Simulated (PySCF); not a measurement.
Se(H)(SH) (H₂SSe), SMILES S[SeH]. Atoms are numbered in the order given.

```xyz
4

Se     0.1958    -0.5645     0.3962
H     -0.2954    -1.5660    -0.5680
S     -0.3011     1.2097    -0.7870
H     -1.5437     1.4039    -0.3099
```
Charge 0, spin multiplicity 1.

Geometry: PBE0-D3(BJ)/def2-TZVP.

These are B3LYP/def2-TZVPD run with PySCF values and carry that method's errors.

Mulliken values depend strongly on the basis, most of all with diffuse functions as here. Atomic charges (e):

```csv
atom,IAO,meta-Löwdin,Mulliken
Se1,0.01,0.00,-0.04
H2,0.05,0.05,0.13
S3,-0.15,-0.15,-0.26
H4,0.09,0.09,0.17
```
